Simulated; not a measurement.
Input (PBE0/def2-TZVP):

Input:
```yaml
crystal:
  periodic: [false, false, false]
  atoms:
    - {symbol: Nb, position_ang: [0.33012928, 0.36377529, -0.22728905]}
    - {symbol: O, position_ang: [-0.88446054, 1.26817127, -0.98382573]}
    - {symbol: Cl, position_ang: [-0.37997744, -1.47412690, 1.01114454]}
basis:
  gaussian:
    orbitals: def2-TZVP
hamiltonian:
  xc: {name: PBE0}
magnetization: {spin_polarized: true, initial_magnetization: 2}
relax: {f_tol: 0.003, max_steps: 100}
```

Output:

```
Functional definition: PBE0
integrals: 0.03 GiB planned
790 factors; their error is unknown
mean field: 0.44 GiB planned
mean field evaluation 1: about -16107.7532 eV, gradient 4.8e1 eV
mean field evaluation 2: about -15966.9668 eV, gradient 1.7e2 eV
mean field evaluation 4: about -16116.1275 eV, gradient 7.6e0 eV
mean field evaluation 8: about -16116.4051 eV, gradient 1.7e-1 eV
mean field evaluation 16: about -16116.4712 eV, gradient 2.3e-3 eV
mean field evaluation 32: about -16116.4614 eV, gradient 1.2e0 eV
mean field -16116.47116444 eV, -592.2693911567 hartree, gradient 1.9e-5 eV, S^2 2.015927; 3 other end points of the search recorded, 0 dependent functions left out
the calculation of the forces begins
reference -16116.47120519 eV, -592.2693926542 hartree; 20, 18 occupied and 88, 90 virtual orbitals, 790 factors
relax step   1: F+E_penalty+E_count = -16116.47116444 eV  Δ(F+E_penalty+E_count) = +0.000e0 eV  max|allowed force component| = 6.278e-1 eV/Å  Δτ_max = 0.0000 Å  (87 SCF iters, accepted)
these checks for a lower state are left out or cut short: starts, cluster_reference, orbital_swaps, neighbouring_geometries, increment
integrals: 0.03 GiB planned
790 factors; their error is unknown
mean field: 0.44 GiB planned
mean field -16116.47710966 eV, -592.2696096395 hartree, gradient 9.0e-6 eV, S^2 2.014827; 0 other end points of the search recorded, 0 dependent functions left out
the calculation of the forces begins
reference -16116.47715048 eV, -592.2696111395 hartree; 20, 18 occupied and 88, 90 virtual orbitals, 790 factors
relax step   2: F+E_penalty+E_count = -16116.47710966 eV  Δ(F+E_penalty+E_count) = -5.945e-3 eV  max|allowed force component| = 1.252e-1 eV/Å  Δτ_max = 0.0176 Å  (68 SCF iters, accepted)
these checks for a lower state are left out or cut short: starts, cluster_reference, orbital_swaps, neighbouring_geometries, increment
integrals: 0.03 GiB planned
790 factors; their error is unknown
mean field: 0.44 GiB planned
mean field -16116.47799670 eV, -592.2696422374 hartree, gradient 2.0e-5 eV, S^2 2.014862; 0 other end points of the search recorded, 0 dependent functions left out
the calculation of the forces begins
reference -16116.47803749 eV, -592.2696437365 hartree; 20, 18 occupied and 88, 90 virtual orbitals, 790 factors
relax step   3: F+E_penalty+E_count = -16116.47799670 eV  Δ(F+E_penalty+E_count) = -8.870e-4 eV  max|allowed force component| = 5.421e-2 eV/Å  Δτ_max = 0.0090 Å  (64 SCF iters, accepted)
these checks for a lower state are left out or cut short: starts, cluster_reference, orbital_swaps, neighbouring_geometries, increment
integrals: 0.03 GiB planned
790 factors; their error is unknown
mean field: 0.44 GiB planned
mean field evaluation 64: about -16116.4781 eV, gradient 2.0e-5 eV
mean field -16116.47810928 eV, -592.2696463747 hartree, gradient 2.0e-5 eV, S^2 2.014812; 0 other end points of the search recorded, 0 dependent functions left out
the calculation of the forces begins
reference -16116.47815006 eV, -592.2696478734 hartree; 20, 18 occupied and 88, 90 virtual orbitals, 790 factors
relax step   4: F+E_penalty+E_count = -16116.47810928 eV  Δ(F+E_penalty+E_count) = -1.126e-4 eV  max|allowed force component| = 1.153e-2 eV/Å  Δτ_max = 0.0045 Å  (51 SCF iters, accepted)
these checks for a lower state are left out or cut short: starts, cluster_reference, orbital_swaps, neighbouring_geometries, increment
integrals: 0.03 GiB planned
790 factors; their error is unknown
mean field: 0.44 GiB planned
mean field -16116.47811153 eV, -592.2696464577 hartree, gradient 8.9e-6 eV, S^2 2.014795; 0 other end points of the search recorded, 0 dependent functions left out
the calculation of the forces begins
reference -16116.47815231 eV, -592.2696479563 hartree; 20, 18 occupied and 88, 90 virtual orbitals, 790 factors
relax step   5: F+E_penalty+E_count = -16116.47811153 eV  Δ(F+E_penalty+E_count) = -2.257e-6 eV  max|allowed force component| = 1.206e-3 eV/Å  Δτ_max = 0.0002 Å  (38 SCF iters, accepted)
integrals: 0.03 GiB planned
790 factors; their error is unknown
mean field: 0.44 GiB planned
mean field evaluation 96: about -16116.4781 eV, gradient 1.6e-4 eV
mean field -16116.47811153 eV, -592.2696464577 hartree, gradient 8.8e-6 eV, S^2 2.014795; 4 other end points of the search recorded, 0 dependent functions left out
the calculation of the forces begins
reference -16116.47815231 eV, -592.2696479563 hartree; 20, 18 occupied and 88, 90 virtual orbitals, 790 factors
Total energy: -16116.47815231 eV, -592.2696479563 hartree
Atom 0 at     0.325290     0.362177    -0.226609 Å, force    -0.000309     0.001206    -0.000885 eV/Å
Atom 1 at    -0.880352     1.258895    -0.976851 Å, force     0.000562    -0.000236     0.000221 eV/Å
Atom 2 at    -0.379246    -1.463253     1.003491 Å, force    -0.000254    -0.000969     0.000665 eV/Å
Dipole moment:     0.865412     0.211989    -0.069140 e Å
```
